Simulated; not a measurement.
Q: Neutral copernicium is in [Rn] 5f14 6d10 7s2. Method: scalar-relativistic Kohn-Sham, PBE, spin-polarised, spherical densities, finite nucleus; Fermi nuclear charge, rms radius of each element as measured or else 0.836 A^(1/3) + 0.57 fm; computed with a radial shooting solver on a logarithmic mesh with Libxc functionals. Open shells are filled with parallel spins first. One electron is removed from 7s, 6p, 6d, 5f in turn, with full relaxation. Which removal costs least, and what does each cost?

A: 6d 13.044 eV; 7s 13.229 eV; 6p 67.082 eV; 5f 81.259 eV. The 6d electron leaves first.

Timing: 5 timed runs behind this needed 0.34 to 2.9 s of wall time each (median 0.36 s), on one thread (processor not recorded).
